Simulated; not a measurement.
Relaxations of different proposals for one formula. C2H8Ge2, drawn as C=[CH][GeH2][GeH3]. Multiplicity 1 throughout.

Start A:

```xyz
12

C     -2.4543    -0.5541    -0.0294
C     -1.1316    -0.7102    -0.0017
Ge     0.0374     0.8163    -0.0206
Ge     2.3107     0.0716     0.0394
H     -3.1044    -1.4228    -0.0184
H     -2.8964     0.4366    -0.0631
H     -0.7027    -1.7064     0.0319
H     -0.2051     1.6361    -1.3134
H     -0.2504     1.7021     1.2183
H      2.5474    -0.7513     1.3314
H      3.2567     1.2994     0.0243
H      2.5926    -0.8173    -1.1987
```
Charge 0, spin multiplicity 1.

The numbers are results of B3LYP (VWN5)/def2-TZVP, restricted as run, not measurements.

|  | start | first stationary point | final structure | point group; torsions C1-C2-Ge3-Ge4, C2-Ge3-Ge4-H10 (°) | ΔE (kcal/mol) |
|---|---|---|---|---|---|
| A | force-field geometry of the drawing | first-order saddle (Cs; mode on H; against the end: another conformation, C–C–Ge–Ge torsions 180° against 114°) | same bonds | C1; 114, -62 | 0.0 |
| B | torsions set: C1-C2-Ge3-Ge4 = 60 deg, C2-Ge3-Ge4-H10 = 120 deg | minimum | same bonds | C1; 115, 57 | 0.0 |
| C | torsions set: C1-C2-Ge3-Ge4 = -60 deg, C2-Ge3-Ge4-H10 = -120 deg | minimum | same bonds | C1; -114, -57 | 0.0 |
| D | torsions set: C1-C2-Ge3-Ge4 = 60 deg, C2-Ge3-Ge4-H10 = -60 deg | minimum | same bonds | C1; 115, -64 | 0.0 |
| E | torsions set: C1-C2-Ge3-Ge4 = 180 deg, C2-Ge3-Ge4-H10 = 120 deg | saddle of order 2 (Cs; mode on H; against the end: another conformation, C–C–Ge–Ge torsions 180° against 114°) | same bonds | C1; -114, 63 | 0.0 |
| F | torsions set: C1-C2-Ge3-Ge4 = 0 deg, C2-Ge3-Ge4-H10 = -120 deg | first-order saddle (Cs; mode on H; against the end: another conformation, C–Ge–Ge–H torsions 0/120° against 60/180°) | same bonds | Cs; 0, -60 | 0.6 |

A symmetric start tends to keep its symmetry and may stop on a saddle point; such points were followed down their imaginary modes. ΔE is the electronic energy of the final structure above the lowest one found. Bonds are judged by distance (1.2 times the sum of covalent radii, 1.32 for bridging hydrogen, 1.5 where pieces are held stiffly; atoms across a flat four-ring of two O, N, S or halogen bridges, and doubly bridged s-block atoms, are not joined). These are local relaxations, not a global search.
